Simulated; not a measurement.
Gas-phase electronic energies from the program, PBE0-D4/def2-TZVP geometries. CBS: MP2 limit from def2 TZ/QZ plus the TZ coupled-cluster correction, frozen cores. This one scheme is used for every species. DFT in def2-TZVPP. For Ge outer-core shells are correlated without core-valence functions, which leaves a few kJ/mol of doubt a bond. Scalar relativity is left out up to krypton. One conformer a species, not always the lowest.

Consider the formal exchange of groups at a Ge–B bond: `O=C[BH][GeH3]` + `BC` → `B[CH2][GeH3]` + `BC=O`.

(1) Is it downhill or uphill in electronic energy at CCSD(T)/CBS, and by how much? (Estimate.)

(2) What do these levels give: r2SCAN-D4, r2SCAN0-D4, BHLYP-D4, ωB97M-V, r2SCANh, SCS-MP2/def2-QZVPP? (Estimate.)

Largest T1 diagnostic among the species: 0.021, so the coupled-cluster value is less sure than usual.

Answers

(1) The program gave: Downhill: ΔE = -5.8 kJ/mol.

(2) The program gave: r2SCAN-D4 0.6, r2SCAN0-D4 -1.7, BHLYP-D4 -3.9, ωB97M-V -6.0, r2SCANh -0.3, SCS-MP2/def2-QZVPP -11.8 kJ/mol.

From BLYP to BHLYP (50 % exact exchange), in def2-TZVPP and without D4, ΔE moves by −5.5 kJ/mol. Leaving LDA and LC-ωPBE aside and taking each functional with its dispersion term where it has one, the values, not all of them listed here, spread over 10.1 kJ/mol, from ωB97M-V to B97M-V.

Wall times of runs on species here (6 to 10 atoms): PBE0-D4/def2-TZVPP single point (4 runs), 1.1 to 3.9 s each; PBE0-D4/def2-TZVP vibrational analysis (4 runs), 29 s to 3 min each. They ran on 2 threads of Arm Neoverse V1 or Arm Neoverse V2 (where recorded). Some hosts were shared, and the program was a development build.
